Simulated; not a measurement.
Correlation energies of `CB([SiH3])Cl` by basis set

```xyz
10

C     0.736   -0.751   -1.198
B    -0.345   -0.552   -0.102
Si   -0.432    1.031    1.159
Cl   -1.615   -1.754    0.088
H     1.738   -0.545   -0.806
H     0.575    0.017   -1.968
H     0.723   -1.728   -1.681
H    -1.787    1.647    1.134
H     0.573    2.078    0.826
H    -0.166    0.558    2.548
```

Total charge 0; spin multiplicity 1. Geometry: relaxed with PBE0-D4/def2-TZVP. Frozen core, restricted reference, the Gaussian-basis code of the program. CBS rows extrapolate triple and quadruple zeta; past MP2 they add the triple-zeta difference.

| basis | HF (Eh) | MP2 corr. | CCSD corr. | (T) | CCSD(T) total |
| --- | --- | --- | --- | --- | --- |
| def2-SVP | -814.22813 | -0.46330 | -0.52316 | -0.01424 | -814.76553 |
| def2-TZVPP | -814.55692 | -0.59283 | -0.65265 | -0.02592 | -815.23549 |
| def2-QZVPP | -814.58144 | -0.63896 | – | – | – |
| CBS(def2) | -814.58481 | -0.67314 | -0.73295 | as TZ | -815.34368 |

Wall times of runs on this molecule (10 atoms): PBE0-D4/def2-SVP single point, 2.3 s; PBE0-D4/def2-TZVPP single point, 6.5 s; CCSD(T)/def2-TZVPP single point, 2.1 min; PBE0-D4/def2-TZVP vibrational analysis, 7.9 min. They ran on 2 threads (processor not recorded). The program was a development build.
